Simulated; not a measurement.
Exchange energies: the exact (Fock) value of the Kohn-Sham orbitals and density-functional approximations, in hartree. Species: H 1s1; Xe [Xe]; Mc [Rn] 5f14 6d10 7s2 7p3. Method: non-relativistic Kohn-Sham, r2SCAN, spin-polarised, spherical densities, point nucleus; meta-GGA in the generalised Kohn-Sham scheme; computed with a radial shooting solver on a logarithmic mesh with Libxc functionals. Every spin shell is full or empty, so the densities are truly spherical. Functionals are evaluated on that one density, not self-consistently.

functional          H        Xe        Mc
exact       -0.310339  -179.064  -620.501
LDA          -0.26651   -170.57   -600.23
revPBE       -0.30912   -178.48   -618.60
RPBE         -0.30982   -178.57   -618.75
AM05         -0.27649   -171.12   -601.09
SOGGA        -0.29054   -175.03   -610.58
B86b         -0.30752   -178.99   -620.04
EV93         -0.32277   -178.37   -616.56
APBE         -0.30938   -179.53   -621.31
revTPSS      -0.31065   -177.35   -614.86
SCAN         -0.31071   -179.31   -620.02
TASK         -0.31071   -175.10   -610.48

Run times: 3 timed runs behind this took 0.05 to 0.31 s of wall time each, on one thread (processor not recorded).
